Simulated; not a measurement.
A nucleus of charge 85.8 with 86 electrons, configuration [Rn].

Calculated with a radial shooting solver on a logarithmic mesh with Libxc functionals: Dirac Kohn-Sham, PBE, spin-unpolarised, spherical densities, finite nucleus; Fermi nuclear charge, rms radius 5.6915 fm.

Energy parts (eV):
total: -638715.75
kinetic: 755861.08
electron-nucleus: -1626695.97
Hartree: 243617.88
exchange-correlation: -11498.74

Orbitals (lengths in bohr, moments of r in powers of bohr; <r^-3> diverges for s and p1/2):
orbital  occ.  eigenvalue (eV)   <1/r>      <r^2>  <r^-3>  small-component weight
1s1/2       2        -97811.57   108.8  0.0003174       -                1.08e-01
2s1/2       2        -17778.06   27.12   0.004729       -                2.52e-02
2p1/2       2        -17112.71   27.09   0.003301       -                2.53e-02
2p3/2       4        -14393.03   21.03   0.004475   27470                2.20e-02
3s1/2       2        -4353.522   9.927    0.03059       -                8.55e-03
3p1/2       2        -4049.530   9.841    0.02766       -                8.51e-03
3p3/2       4        -3434.828   8.249    0.03390    6612                7.52e-03
3d3/2       4        -2937.525   8.150    0.02569    1167                7.41e-03
3d5/2       6        -2808.698   7.807    0.02737   932.6                7.16e-03
4s1/2       2        -1033.746   4.234     0.1447       -                3.01e-03
4p1/2       2        -899.4484   4.126     0.1457       -                2.91e-03
4p3/2       4        -745.1470   3.577     0.1754    1671                2.53e-03
4d3/2       4        -526.8810   3.387     0.1790   271.4                2.33e-03
4d5/2       6        -498.1235   3.267     0.1889   211.5                2.23e-03
4f5/2       6        -213.3378   2.961     0.1958   49.02                1.88e-03
4f7/2       8        -206.4092   2.915     0.2013   46.24                1.84e-03
5s1/2       2        -195.7567   1.810     0.6700       -                8.72e-04
5p1/2       2        -147.1863   1.694     0.7493       -                7.83e-04
5p3/2       4        -115.1138   1.492     0.9122   344.0                6.61e-04
5d3/2       4         -45.4882   1.238      1.304   41.60                4.73e-04
5d5/2       6         -41.1763   1.193      1.393   31.77                4.46e-04
6s1/2       2         -19.5528  0.6898      4.034       -                1.63e-04
6p1/2       2          -8.4835  0.5678      5.961       -                1.10e-04
6p3/2       4          -5.1315  0.4800      8.234   33.02                7.91e-05

The highest occupied level is 6p3/2 at -5.132 eV. Summed over all electrons, <r^2> = 79.46 bohr^2, which gives a Langevin (diamagnetic) susceptibility term of -62.9 x 10^-6 cm^3/mol. The electron density at the nucleus is 3.698e+06 e/bohr^3. The density falls to 0.001 e/bohr^3 at r = 4.67 bohr.

Run time: the calculation behind this took 0.17 s of wall time on one thread (processor not recorded).
